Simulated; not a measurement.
Input:

Input:
```yaml
crystal:
  periodic: [false, false, false]
  atoms:
    - {symbol: B, position_ang: [-0.00000000, -0.00000000, -0.73477070]}
    - {symbol: N, position_ang: [0.00000000, 0.00000000, 0.57007214]}
    - {symbol: H, position_ang: [-0.00000000, -0.00000000, -1.90320192]}
    - {symbol: H, position_ang: [0.00000000, 0.00000000, 1.58655045]}
basis:
  gaussian:
    orbitals: def2-TZVPD
hamiltonian:
  xc: {name: wB97X-V}
total_charge: 1
magnetization: {spin_polarized: true, initial_magnetization: 1}
output: {forces: true}
```

Task: What final total energy does it print?

Result: -80.39764 Eh (wB97X-V/def2-TZVPD). The basis has 92 functions.
